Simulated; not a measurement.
Species: Db. Configuration: [Rn] 5f14 6d3 7s2 (the NIST ground configuration).

Calculated with a radial shooting solver on a logarithmic mesh with Libxc functionals: scalar-relativistic Kohn-Sham, OLYP, spin-polarised, spherical densities, finite nucleus; open shells are filled with parallel spins first (spin-orbit coupling, left out, can overturn this in heavy ions); Fermi nuclear charge, rms radius 5.96 fm (estimated from 0.836 A^(1/3) + 0.57 fm).

Energy parts (eV):
| part | energy |
|---|---|
| total | -1073765.98 |
| kinetic | 1351337.45 |
| electron-nucleus | -2799248.39 |
| Hartree | 390898.99 |
| exchange-correlation | -16754.03 |

Orbitals (lengths in bohr, moments of r in powers of bohr; r(max) is where P^2 peaks; r(90%) holds 90 % of the orbital's charge):
| orbital | occ. | eigenvalue (eV) | r(90%) | <r^2> | r(max) |
|---|---|---|---|---|---|
| 1s down | 1 | -161608.9 | 0.0208 | 0.0001756 | 0.006214 |
| 1s up | 1 | -161608.9 | 0.0208 | 0.0001756 | 0.006214 |
| 2s up | 1 | -31907.88 | 0.0730 | 0.002575 | 0.03880 |
| 2s down | 1 | -31907.83 | 0.0730 | 0.002575 | 0.03880 |
| 2p up | 3 | -25013.72 | 0.0743 | 0.002515 | 0.03476 |
| 2p down | 3 | -25013.67 | 0.0743 | 0.002515 | 0.03476 |
| 3s up | 1 | -8389.195 | 0.177 | 0.01660 | 0.1112 |
| 3s down | 1 | -8389.182 | 0.177 | 0.01660 | 0.1112 |
| 3p up | 3 | -6529.226 | 0.192 | 0.01900 | 0.1176 |
| 3p down | 3 | -6529.213 | 0.192 | 0.01900 | 0.1176 |
| 3d up | 5 | -5239.835 | 0.181 | 0.01606 | 0.09686 |
| 3d down | 5 | -5239.805 | 0.181 | 0.01606 | 0.09686 |
| 4s up | 1 | -2300.628 | 0.367 | 0.07465 | 0.2463 |
| 4s down | 1 | -2300.594 | 0.367 | 0.07465 | 0.2463 |
| 4p up | 3 | -1696.544 | 0.408 | 0.09120 | 0.2703 |
| 4p down | 3 | -1696.511 | 0.408 | 0.09120 | 0.2703 |
| 4d up | 5 | -1205.019 | 0.431 | 0.09831 | 0.2727 |
| 4d down | 5 | -1204.979 | 0.431 | 0.09831 | 0.2727 |
| 4f up | 7 | -724.1161 | 0.428 | 0.09087 | 0.2313 |
| 4f down | 7 | -724.0796 | 0.428 | 0.09086 | 0.2313 |
| 5s up | 1 | -551.3733 | 0.725 | 0.2966 | 0.4958 |
| 5s down | 1 | -551.2903 | 0.725 | 0.2966 | 0.4958 |
| 5p up | 3 | -354.3210 | 0.835 | 0.3894 | 0.5601 |
| 5p down | 3 | -354.2606 | 0.835 | 0.3894 | 0.5601 |
| 5d up | 5 | -181.4789 | 0.976 | 0.5155 | 0.6204 |
| 5d down | 5 | -181.4341 | 0.975 | 0.5153 | 0.6205 |
| 6s up | 1 | -83.9960 | 1.58 | 1.379 | 1.021 |
| 6s down | 1 | -83.5585 | 1.57 | 1.365 | 1.020 |
| 6p up | 3 | -37.2424 | 2.05 | 2.261 | 1.250 |
| 6p down | 3 | -36.1152 | 2.02 | 2.210 | 1.243 |
| 5f up | 7 | -23.6573 | 1.40 | 0.9690 | 0.7209 |
| 5f down | 7 | -23.4200 | 1.39 | 0.9502 | 0.7206 |
| 7s up | 1 | -6.6261 | 4.49 | 10.61 | 2.605 |
| 7s down | 1 | -5.0233 | 4.96 | 12.52 | 2.702 |
| 6d up | 3 | -3.3132 | 3.94 | 7.492 | 1.830 |
| 6d down | 0 | -1.5527 | 4.77 | 10.23 | 1.803 |

The highest occupied level is 6d up at -3.313 eV. For comparison, the ionisation energy in NIST's Atomic Spectra Database is 6.8 eV (theoretical). In exact Kohn-Sham theory the highest level is minus the ionisation energy, but local and semilocal functionals leave it too shallow, through self-interaction and a potential that decays too fast; potentials with the right tail come closer.

Run time: the calculation behind this took 0.46 s (wall time) on one thread (processor not recorded).
